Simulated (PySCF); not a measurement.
CH4F2GeO2

CH4F2GeO2 is a small molecule, neutral, singlet. The structure, one conformer, was relaxed in the gas phase by PBE0-D3(BJ)/def2-SVP. No frequency run checks that it is a minimum.

SMILES: OC(F)(F)[O][GeH3]

Coordinates in Å:
```
C1      1.184   -0.003   -0.141
O2      0.192    0.822   -0.450
Ge3    -1.548    0.478   -0.048
O4      0.719   -1.092    0.536
F5      1.840   -0.404   -1.255
F6      2.120    0.633    0.601
H7     -1.696    0.399    1.476
H8     -1.970   -0.815   -0.755
H9     -2.233    1.714   -0.637
H10     1.455   -1.682    0.738
```

Shieldings: GIAO PBE0/pcSseg-2. Shifts are against computed references at the same level: C TMS (σ 184.1 ppm), H TMS (σ 31.24 ppm). Core levels by delta-SCF with SCAN, pcX-2 on the ionised atom and pcseg-1 elsewhere, spin-free X2C; from the vacuum level, for chosen atoms.

Problem. Give the shieldings and core levels atom by atom.

Solution. 
```
   atoms   bonded to  σ (ppm)  δ (ppm)  core level (eV)
      C1   2 F + 2 O     53.2    130.9        1s 298.55
      O2  1 C + 1 Ge    242.1        -        1s 538.86
     Ge3   1 O + 3 H   1420.8        -                -
      O4   1 C + 1 H    202.8        -        1s 540.37
      F5         1 C    227.7        -        1s 693.22
      F6         1 C    228.2        -        1s 693.22
H7 H8 H9        1 Ge    26.04     5.21                -
     H10         1 O    28.11     3.13                -
```

Values are those of this one static structure, with the three H of a rotating XH3 group averaged; atoms that internal rotation interchanges would show their mean in an NMR spectrum.

Problem. Which of O2, O4 holds its core electrons tightest, and by how much against the loosest?

Solution. O4 (bonded to 1 C + 1 H), by 1.51 eV over O2 (bonded to 1 C + 1 Ge).

Problem. By CAM-B3LYP/def2-SVPD (TDDFT singlets, Tamm-Dancoff triplets, ionisation by delta-SCF), where does absorption start, and what does vertical ionisation take?

Solution. The lowest singlet lies at 7.65 eV (f 0.004), the strongest of the first 6 at 8.95 eV (f 0.107), the lowest triplet at 7.22 eV; vertical ionisation takes 11.64 eV.

Shieldings and excitations lack spin-orbit coupling, which matters at and next to atoms heavier than Zn.

Time and hardware: 3 timed runs behind this (inputs of 10 atoms) took 27 s to 2.7 min of wall time each, on one thread of Arm Neoverse V1. Among them: PBE0/pcSseg-2 NMR shielding, 43 s; TDDFT CAM-B3LYP/def2-SVPD, 2.7 min. The times give a sense of scale, and aren't a controlled comparison. The hosts were shared with other jobs.
